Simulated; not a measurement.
The numbers below are computed, except where a source is named.
All-electron atom: S2+ in [Ne] 3s1 3p3 (not the ground configuration).

Code: a radial shooting solver on a logarithmic mesh with Libxc functionals. Model: scalar-relativistic Kohn-Sham, MS2 meta-GGA, spin-polarised, spherical densities, finite nucleus; open shells are filled with parallel spins first; meta-GGA in the generalised Kohn-Sham scheme; Fermi nuclear charge, rms radius 3.2611 fm.

Energy parts (hartree):
| part | energy |
|---|---|
| total | -397.76526 |
| kinetic | 399.35882 |
| electron-nucleus | -935.40835 |
| Hartree | 163.44109 |
| exchange-correlation | -25.15682 |

Orbitals (lengths in bohr, moments of r in powers of bohr; r(max) is where P^2 peaks):
[
 {"orbital": "1s up", "occ.": "1", "eigenvalue (hartree)": "-89.74317", "r(max)": "0.06329"},
 {"orbital": "1s down", "occ.": "1", "eigenvalue (hartree)": "-89.71447", "r(max)": "0.06329"},
 {"orbital": "2s up", "occ.": "1", "eigenvalue (hartree)": "-8.91706", "r(max)": "0.3864"},
 {"orbital": "2s down", "occ.": "1", "eigenvalue (hartree)": "-8.90009", "r(max)": "0.3875"},
 {"orbital": "2p up", "occ.": "3", "eigenvalue (hartree)": "-6.78579", "r(max)": "0.3266"},
 {"orbital": "2p down", "occ.": "3", "eigenvalue (hartree)": "-6.74663", "r(max)": "0.3275"},
 {"orbital": "3s up", "occ.": "1", "eigenvalue (hartree)": "-1.58582", "r(max)": "1.370"},
 {"orbital": "3p up", "occ.": "3", "eigenvalue (hartree)": "-1.12715", "r(max)": "1.483"},
 {"orbital": "3d up", "occ.": "0", "eigenvalue (hartree)": "-0.51475", "r(max)": "1.750"}
]

The highest occupied level is 3p up at -30.671 eV. Summed over all electrons, <r^2> = 15.12 bohr^2, which gives a Langevin (diamagnetic) susceptibility term of -12 x 10^-6 cm^3/mol. Spin moment in Bohr magnetons: 4. The spin density at the nucleus is 11.98 e/bohr^3 (1s -0.11, 2s 0.84, 3s 11.25). The density falls to 0.001 e/bohr^3 at r = 3.38 bohr. The electron density at the nucleus is 2948 e/bohr^3 (large components only).

The run behind this needed 0.08 s (wall time) on one thread (processor not recorded).
